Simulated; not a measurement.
Program: an electronic-structure code. Geometries: PBE0-D4/def2-TZVP. ΔE: electronic, gas phase. CCSD(T)/CBS is the MP2 limit (def2-TZVPP, def2-QZVPP) plus CCSD(T) − MP2 in def2-TZVPP, frozen cores. This one scheme is used for every species. DFT in def2-TZVPP. For Ga, Se outer-core shells are correlated without core-valence functions, which leaves a few kJ/mol of doubt a bond. Scalar relativity is left out up to krypton. Each species was taken in one conformer, which may not be the lowest. Close contacts that the SMILES don't draw, and that count in the energies: Ga···O 2.18 Å in `C=C(O)[Se][GaH2]`.

Consider the redistribution: `C[Se][GaH2]` + `C=[C](O)[AlH2]` → `C=C(O)[Se][GaH2]` + `[CH3][AlH2]`.

```json
{"level": "PBE-D4", "ΔE (kcal/mol)": "-0.9"}
{"level": "SCS-MP2/def2-TZVPP", "ΔE (kcal/mol)": "-3.2"}
{"level": "CCSD/def2-TZVPP", "ΔE (kcal/mol)": "-2.4"}
{"level": "MP2/def2-QZVPP", "ΔE (kcal/mol)": "-3.7"}
```

Question: What does CCSD(T)/CBS give? (Estimate.)

Answer: Computed: -1.8 kcal/mol. The listed levels differ from it by 0.9, -1.4, -0.6, -1.9 kcal/mol.

Largest T1 diagnostic among the species: 0.013.

The D4 term adds −1.5 kcal/mol with B3LYP and −0.8 kcal/mol with PBE0; it sums over pairs of atoms, weighted by their polarisabilities, and B3LYP, whose exchange is more repulsive, gets the larger term. In def2-TZVPP, CCSD(T) changes the Hartree–Fock value by −3.8 kcal/mol (the triples alone add −0.3 kcal/mol) and MP2 changes it by −5.4 kcal/mol. From PBE to PBE0 (25 % exact exchange), in def2-TZVPP and without D4, ΔE moves by −1.1 kcal/mol.

B3LYP here is the variant with VWN-RPA as its local correlation; programs differ in this.

CCSD(T)/CBS has its own doubt, a few kJ/mol and more with outer-core shells, so smaller differences from it don't rank the levels.

Wall times of runs on species here (7 to 10 atoms): PBE-D4/def2-TZVPP single point (4 runs), 1.3 to 5 s each on 2 to 4 threads; CCSD(T)/def2-QZVPP single point, 6.2 min on 2 threads. They ran on various AMD EPYC and Arm Neoverse processors (where recorded). Some hosts were shared, so the times are rough. The program was a development build.
